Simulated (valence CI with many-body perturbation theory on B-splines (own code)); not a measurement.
Missing levels of Ds XCVIII

Method: configuration interaction combined with many-body perturbation theory (CI+MBPT): three valence electrons over a frozen Dirac-Fock core [Ne], a basis of 11 s, 11 p, 10 d, 8 f, 5 g, 2 h functions for each j, with the one-electron correlation potential Σ1, the two-electron term Σ2, the three-electron term Σ3, Breit, model QED; selected CI, second order for the rest, scaled by the run's own slope (own B-spline code, finite nucleus).

No measured spectrum was set against this ion. As an estimate, large intervals hold to a few tenths of a per cent, small ones and those within an open d or f shell to about a per cent.

```
                     Level  E (eV)
        (3s^2 3p1/2) J=1/2     0.0
        (3s 3p1/2^2) J=1/2   322.7
        (3s^2 3p3/2) J=3/2       ?
(3s 3p1/2 3p3/2) J=3/2 [a]  2997.0
    (3s 3p1/2 3p3/2) J=5/2  3028.6
(3s 3p1/2 3p3/2) J=3/2 [b]  3051.5
    (3s 3p1/2 3p3/2) J=1/2  3079.2
        (3s^2 3d3/2) J=3/2  3133.7
(3s 3p1/2 3d3/2) J=3/2 [a]  3341.9
    (3s 3p1/2 3d3/2) J=5/2  3376.5
     (3p1/2^2 3p3/2) J=3/2       ?
    (3s 3p1/2 3d3/2) J=1/2  3427.9
(3s 3p1/2 3d3/2) J=3/2 [b]  3453.9
        (3s^2 3d5/2) J=5/2       ?
     (3p1/2^2 3d3/2) J=3/2  3729.7
(3s 3p1/2 3d5/2) J=5/2 [a]       ?
    (3s 3p1/2 3d5/2) J=7/2       ?
(3s 3p1/2 3d5/2) J=5/2 [b]  3927.8
    (3s 3p1/2 3d5/2) J=3/2       ?
     (3p1/2^2 3d5/2) J=5/2  4265.1
```

Levels are named by their leading jj configuration (3d3/2^4 stands for four electrons in 3d with j = 3/2), which in mixed levels can hold well under half, so a name can repeat and another be missing. Letters in brackets count levels of one name in rising energy.

The levels stand in rising order. What does the calculation give for the missing energies?

(3s^2 3p3/2) J=3/2 2731.3; (3p1/2^2 3p3/2) J=3/2 3381.0; (3s^2 3d5/2) J=5/2 3611.1; (3s 3p1/2 3d5/2) J=5/2 [a] 3882.7; (3s 3p1/2 3d5/2) J=7/2 3909.7; (3s 3p1/2 3d5/2) J=3/2 3931.8.

Timing: a run of the calculation behind this took 82 s (wall time) on one thread of Arm Neoverse V1. The host was shared with other jobs, which can slow a run.
